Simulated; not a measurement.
A set of 12 reactions (substitution), with CCSD(T)/CBS values in kJ/mol:

```csv
reaction,ΔE
`FCS[SiH3]` + `C[SiH2]N` → `C[SiH2]NCF` + `[SiH3]S`,-13.9
`O=C[SiH](O)O` + `C#CS` → `C#CSC=O` + `O[SiH2]O`,-18.0
`ClC[SiH2][TeH]` + HBr → `ClCBr` + `[SiH3][TeH]`,65.1
`CI` + `S[SiH2][SeH]` → `CS[SiH2][SeH]` + HI,8.0
`CC#CCCCC` + CH₃NH₂ → `CC#CNC` + `CCCC`,34.8
`CC#CCCCC` + `[SiH3][TeH]` → `CC[Te][SiH3]` + `CC#CCC`,-4.9
`CC(=O)C(C)C` + `CBO` → `CBOC(C)=O` + `CCC`,-7.9
`CC#CCCC` + `[OH][Ti]([OH])([F])[F]` → `C[O][Ti]([OH])([F])[F]` + `C#CCCC`,56.3
`CC#CCCCC` + `[AlH2][SH]` → `CCC[S][AlH2]` + `CC#CC`,14.3
`C=C[Se][SiH2]O` + HCl → `C=CCl` + `O[SiH2][SeH]`,20.1
`CC(C)[Si]F` + `[OH][Sn][Br]` → `C[O][Sn][Br]` + `CC[Si]F`,41.1
`FC[CH](F)[GeH3]` + `[CH2]1[NH][AlH]1` → `FC[N]1[CH2][AlH]1` + `F[CH2][GeH3]`,-2.1
```

Program: an electronic-structure code. Geometries: PBE0-D4/def2-TZVP. ΔE: electronic, gas phase. CBS: MP2 limit from def2 TZ/QZ plus the TZ coupled-cluster correction, frozen cores. This one scheme is used for every species. Functionals use def2-TZVPP. B3LYP here is the variant with VWN-RPA as its local correlation; programs differ in this. Elements past krypton have def2 core potentials. For Br, Ge, I, Se, Sn, Te, Ti outer-core shells are correlated without core-valence functions, which leaves a few kJ/mol of doubt a bond. Scalar relativity is left out up to krypton. One conformer a species, not always the lowest.

Question: Give the mean, mean absolute and largest difference (level minus CCSD(T)/CBS, kJ/mol) for: PBE-D4, r2SCAN-D4, ωB97X-V, ωB97M-V, B2PLYP, PBE, PBE0, B3LYP, MP2/def2-TZVPP, SCS-MP2/def2-TZVPP, CCSD(T)/def2-TZVPP, MP2/def2-QZVPP, HF/CBS(def2), CCSD/CBS(def2). (An estimate is asked.)

Answer: Computed: 
| level | mean | mean absolute | largest |
| --- | --- | --- | --- |
| PBE-D4 | -5.6 | 6.6 | -16.9 |
| r2SCAN-D4 | -4.6 | 5.8 | -16.3 |
| ωB97X-V | -2.9 | 4.7 | 8.6 |
| ωB97M-V | -1.3 | 3.5 | 7.4 |
| B2PLYP | -5.0 | 5.2 | -11.4 |
| PBE | -6.9 | 7.8 | -17.1 |
| PBE0 | -4.5 | 6.4 | -13.4 |
| B3LYP | -7.4 | 8.0 | -17.6 |
| MP2/def2-TZVPP | -0.2 | 3.1 | -9.2 |
| SCS-MP2/def2-TZVPP | -1.6 | 2.5 | -5.5 |
| CCSD(T)/def2-TZVPP | -0.8 | 2.5 | -5.0 |
| MP2/def2-QZVPP | 0.3 | 3.0 | -9.3 |
| HF/CBS(def2) | -5.5 | 9.9 | -25.1 |
| CCSD/CBS(def2) | 0.4 | 1.6 | 5.2 |

The largest T1 diagnostic in the set is 0.023, for `[OH][Ti]([OH])([F])[F]` (customary mark 0.02).

CCSD(T)/CBS is a level of theory with its own doubt, and the functionals carry their triple-zeta basis error, so these figures describe this set and don't rank the functionals.

Wall times of runs on species here (2 to 19 atoms): PBE-D4/def2-TZVPP single point (45 runs), 0.25 to 7.5 s each on 2 to 4 threads, plus one NVIDIA H100 GPU for 4 of the runs; B97M-V/def2-TZVPP single point (35 runs), 0.7 to 18 s each on 2 to 4 threads, plus one NVIDIA H100 GPU for 2 of the runs; PBE0-D4/def2-TZVP relaxation (45 runs), 0.65 to 89 s each on 2 to 4 threads, plus one NVIDIA H100 GPU for 5 of the runs; PBE0-D4/def2-TZVP vibrational analysis (34 runs), 1.5 s to 5.2 min each on 2 to 4 threads, plus one NVIDIA H100 GPU for 2 of the runs. They ran on various AMD EPYC, Arm Neoverse and Intel Xeon processors (where recorded). Some hosts and some GPUs were shared, so the times are rough. The program was a development build.
